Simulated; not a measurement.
Reaction (formal exchange of groups at a C–Si bond): `[SiH3]/C=C/[SiH3]` + `NBF` → `NB(F)/C=C/[SiH3]` + SiH₄

Gas-phase electronic energies from the program, PBE0-D4/def2-TZVP geometries. CCSD(T)/CBS adds triple-zeta CCSD(T) − MP2 to the extrapolated MP2 energy (def2 sets, frozen cores). This one scheme is used for every species. Double bonds are as drawn, so ΔE can hold a change between cis and trans. Each species was taken in one conformer, which may not be the lowest.

| species | CCSD(T)/CBS(def2) energy (Eh) |
| --- | --- |
| `[SiH3]/C=C/[SiH3]` | -659.04033 |
| `NBF` | -181.19761 |
| `NB(F)/C=C/[SiH3]` | -548.78114 |
| SiH₄ | -291.46306 |

Work out ΔE.

ΔE = (-548.78114) + (-291.46306) − (-659.04033) − (-181.19761) = -0.00626 Eh = -3.9 kcal/mol.

What do rigid-rotor, harmonic-oscillator terms from PBE0-D4/def2-TZVP frequencies (298.15 K, 1 bar) make of the CCSD(T)/CBS value? (An estimate is asked.)

Computed: ΔZPE = -0.8 kcal/mol, ΔH = -4.5 kcal/mol, ΔS = -21 J/(mol·K), ΔG = -3.0 kcal/mol.

Largest T1 diagnostic among the species: 0.012.

Leaving LDA and LC-ωPBE aside and taking each functional with its dispersion term where it has one, the values, not all of them listed here, spread over 1.6 kcal/mol, from B97M-V to BLYP-D4. LDA lies −1.3 kcal/mol from PBE without D4. At CCSD(T), def2-SVP lies −2.4 kcal/mol from the extrapolated value and def2-TZVPP −0.5 kcal/mol.

Wall times of runs on species here (5 to 13 atoms): BLYP-D4/def2-TZVPP single point (4 runs), 0.4 to 2.6 s each on 2 to 4 threads; PBE0-D4/def2-TZVP vibrational analysis (4 runs), 9 s to 3.2 min each on 2 to 4 threads, plus one NVIDIA H100 GPU for one of the runs. The processor was AMD EPYC 7R13 (where recorded). Some hosts and some GPUs were shared with other jobs. The program was a development build.
